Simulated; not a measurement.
Reactions of CH₅FSeSi, SMILES `FC([SiH3])[SeH]`.

Computed with an electronic-structure code on PBE0-D4/def2-TZVP structures; ΔE is electronic, products minus reactants. CBS: MP2 limit from def2 TZ/QZ plus the TZ coupled-cluster correction, frozen cores. This one scheme is used for every species. DFT in def2-TZVPP. For Ga, Ge, Se outer-core shells are correlated without core-valence functions, which leaves a few kJ/mol of doubt a bond. Scalar relativity is left out up to krypton. Each species was taken in one conformer, which may not be the lowest.

| reaction | PBE0-D4 (kcal/mol) | B2PLYP (kcal/mol) | CCSD(T)/CBS(def2) (kcal/mol) |
| --- | --- | --- | --- |
| `FC([SiH3])[SeH]` + `N[CH]([SiH3])[GeH3]` → `NC([SiH3])[SeH]` + `F[CH]([SiH3])[GeH3]` | 3.9 | 3.6 | 4.2 |
| `FC([SiH3])[SeH]` + `CO[Si](N)(F)F` → `N[Si](F)(F)[SiH3]` + `COC(F)[SeH]` | 33.5 | 37.1 | 38.2 |
| `FC([SiH3])[SeH]` + `[F][GeH2][Cl]` → `[Cl][GeH2][SeH]` + `FC(F)[SiH3]` | 5.5 | 7.6 | 8.3 |
| `FC([SiH3])[SeH]` + `C1CO1` → `[SeH]C1CO1` + `FC[SiH3]` | 2.6 | 2.0 | 2.9 |
| `FC([SiH3])[SeH]` + `[Cl][GaH][Cl]` → `[Cl][Ga]([Cl])[SeH]` + `FC[SiH3]` | -32.5 | -33.0 | -32.4 |
| `FC([SiH3])[SeH]` + `C[O][GeH]([F])[SH]` → `C[O][GeH]([F])[SeH]` + `FC([SiH3])S` | -2.3 | -1.8 | -1.6 |
| `FC([SiH3])[SeH]` + `[SiH3]N[SiH3]` → `[SiH3]N[SiH2][SeH]` + `FC[SiH3]` | -26.0 | -25.0 | -25.4 |
| `FC([SiH3])[SeH]` + `C#CF` → `FC#C[SeH]` + `FC[SiH3]` | 2.0 | 1.6 | 3.8 |
| `FC([SiH3])[SeH]` + `C[O][GeH2][Cl]` → `[SiH3][GeH2][Cl]` + `COC(F)[SeH]` | 5.3 | 8.6 | 9.1 |
| `FC([SiH3])[SeH]` + `[CH3][GaH][F]` → `[CH3][Ga]([F])[SeH]` + `FC[SiH3]` | -34.8 | -35.3 | -34.8 |

Largest T1 diagnostic: 0.013, for `[CH3][GaH][F]`.

Wall times of runs on species here (4 to 13 atoms): PBE0-D4/def2-TZVPP single point (26 runs), 1.3 to 7 s each on 2 to 4 threads; PBE0-D4/def2-TZVP vibrational analysis (18 runs), 15 s to 3.4 min each on 2 to 4 threads, plus one NVIDIA H100 GPU for one of the runs. They ran on various AMD EPYC, Arm Neoverse and Intel Xeon processors (where recorded). Some hosts and some GPUs were shared, and the program was a development build.
